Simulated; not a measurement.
Program: an electronic-structure code.

Input:

```yaml
crystal:
  periodic: [false, false, false]
  atoms:
    - { symbol: Si, position_ang: [-0.145157, -0.139755, -0.119215] }
    - { symbol: O, position_ang: [0.165298, -0.534481, 1.4655] }
    - { symbol: C, position_ang: [-0.909694, -0.355378, 2.379335] }
    - { symbol: H, position_ang: [-1.759653, -1.014739, 2.165894] }
    - { symbol: H, position_ang: [-0.553635, -0.592135, 3.385738] }
    - { symbol: H, position_ang: [-1.287188, 0.673332, 2.393487] }
    - { symbol: O, position_ang: [1.341617, -0.024385, -0.859347] }
    - { symbol: C, position_ang: [2.261489, -1.079857, -0.606246] }
    - { symbol: H, position_ang: [1.917674, -2.044435, -0.999825] }
    - { symbol: H, position_ang: [3.206528, -0.844334, -1.102854] }
    - { symbol: H, position_ang: [2.472079, -1.215565, 0.460538] }
    - { symbol: "N", position_ang: [-0.884531, 1.386084, -0.318253] }
    - { symbol: H, position_ang: [-1.810749, 1.425266, -0.734024] }
    - { symbol: H, position_ang: [-0.316842, 2.148024, -0.678817] }
    - { symbol: "N", position_ang: [-1.175452, -1.347801, -0.76381] }
    - { symbol: H, position_ang: [-1.026361, -2.310918, -0.472412] }
    - { symbol: H, position_ang: [-1.367624, -1.336223, -1.762889] }
basis:
  gaussian: { orbitals: STO-3G }
hamiltonian:
  xc: hf
md:
  timestep: 0.5
  n_steps: 25
  ensemble: nve
  temperature: 300.0
  initial_velocities: maxwell_boltzmann
  seed: 3517
  friction: 0.01
```

Run as:

```bash
$ dft run input.yaml --threads 1 --pin off --max-ram 2048MiB --backend cpu --events-out ev --progress --plain --runs-dir out
```

**Question.** What happens when this is run?

**Answer.** The input was rejected before any iteration.

```
Error: invalid value for `md.friction`: only applies to ensemble: nvt_langevin or npt_langevin — drop it or switch ensemble
```

Time and hardware: the run behind this (17 atoms in its input) lasted 0.04 s of wall time on one thread of Arm Neoverse N1. The host was shared with other jobs. The program was a development build.
